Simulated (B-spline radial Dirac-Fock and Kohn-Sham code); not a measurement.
Characteristic X-ray lines: Fr⁵¹⁺

System: francium as Fr⁵¹⁺ in the configuration [Ar] 3d10 4s2 4p6.

Input of the calculation (task.json; shells as n, l, electrons):

```json
{"items": [{
  "Z": 87,
  "q": 51,
  "cfg": [[1, 0, 2], [2, 0, 2], [2, 1, 6], [3, 0, 2], [3, 1, 6], [3, 2, 10], [4, 0, 2], [4, 1, 6]],
  "A": 223,
  "rrms": 5.6951,
  "do": ["binding"]
}]}
```

Command: `python xray_run.py task.json out`

Level of theory: relaxed Dirac-Fock hole states (ΔSCF) with Breit and QED corrections and a finite nucleus; an atomic code on a B-spline grid. A line energy is the difference of two single-hole energies; the list is a selection of electric-dipole transitions between resolved j subshells. Electron correlation is not included.

```tsv
line	energy (eV)	wavelength (Å)
Kβ2'	100830.5	0.12296
Kβ2''	100606.4	0.12324
Kβ1	97604.0	0.12703
Kβ3	96919.6	0.12792
Kα1	86109.4	0.14398
Kα2	83229.0	0.14897
Lγ3	18335.6	0.67619
Lγ2	18111.5	0.68456
Lγ5	17224.0	0.71983
Lβ3	15109.2	0.82059
Lβ1	14879.5	0.83325
Lβ4	14424.7	0.85952
Lβ6	14343.6	0.86439
Lη	13368.7	0.92742
Lα1	12140.8	1.0212
Lα2	11999.2	1.0333
Lℓ	10488.3	1.1821
Mζ1	2580.3	4.8050
Mζ2	2497.8	4.9637
```
